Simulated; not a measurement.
Geometry (Å), basis aug-cc-pVDZ:
```xyz
2

Se     0.00000     0.00000    -0.04224
H      0.00000     0.00000     1.43607
```

Output of a run of the program:

```
WARN dft: RAYON_NUM_THREADS=1 ignored (pool sized by the plan → 1); use --threads N
Functional definition: HF
integrals: 0.01 GiB planned
494 factors; integrals over basis functions are off by at most 1.3e-3 eV
mean field: 0.10 GiB planned
mean field evaluation 1: about -65318.4804 eV, gradient 1.1e1 eV
mean field evaluation 2: about -65318.4842 eV, gradient 1.1e1 eV
mean field evaluation 4: about -65318.9411 eV, gradient 8.6e-1 eV
mean field evaluation 8: about -65318.9477 eV, gradient 5.8e-4 eV
mean field evaluation 16: about -65318.9473 eV, gradient 2.0e-1 eV
mean field -65318.94768527 eV, -2400.4270526606 hartree, gradient 3.5e-6 eV, S^2 0.000000; 0 other end points of the search recorded, 0 dependent functions left out
14 core orbitals not correlated
reference -65318.94768527 eV, -2400.4270526606 hartree; 4, 4 occupied and 27, 27 virtual orbitals, 494 factors
densities: 0.07 GiB planned
second order -3.75044586 eV of doubles, -0.00000000 eV of singles
coupled cluster: 0.06 GiB planned
cycle   1  -4.08433914 eV  change   -3.3e-1 eV  update   4.9e-2
cycle   2  -4.19154181 eV  change   -1.1e-1 eV  update   1.6e-2
cycle   3  -4.20550348 eV  change   -1.4e-2 eV  update   5.4e-3
cycle   4  -4.20440930 eV  change    1.1e-3 eV  update   1.4e-3
cycle   5  -4.20391935 eV  change    4.9e-4 eV  update   4.2e-4
cycle   6  -4.20385311 eV  change    6.6e-5 eV  update   1.2e-4
cycle   7  -4.20385961 eV  change   -6.5e-6 eV  update   3.4e-5
cycle   8  -4.20386382 eV  change   -4.2e-6 eV  update   9.0e-6
cycle   9  -4.20386155 eV  change    2.3e-6 eV  update   2.3e-6
perturbative correction -0.13326642 eV, -0.0048974506 hartree
the calculation of the forces begins
Total energy: -65323.28481324 eV, -2400.5864391738 hartree
Atom 0 at    -0.000000    -0.000000    -0.042237 Å, force     0.000000     0.000000    -0.169596 eV/Å
Atom 1 at     0.000000     0.000000     1.436066 Å, force     0.000000    -0.000000     0.169596 eV/Å
Dipole moment:    -0.000000     0.000000     0.027929 e Å
```

Question: Write an input that produces this run.

Answer: This is not unique; one that fits is 
Input:
```yaml
crystal:
  periodic: [false, false, false]
  atoms:
    - {symbol: Se, position_ang: [-0.00000000, -0.00000000, -0.04223725]}
    - {symbol: H, position_ang: [0.00000000, 0.00000000, 1.43606650]}
basis:
  gaussian:
    orbitals: aug-cc-pVDZ
total_charge: -1
magnetization: {spin_polarized: false}
correlation: {method: ccsd_t, electrons: outside_noble_gas}
output: {forces: true}
```
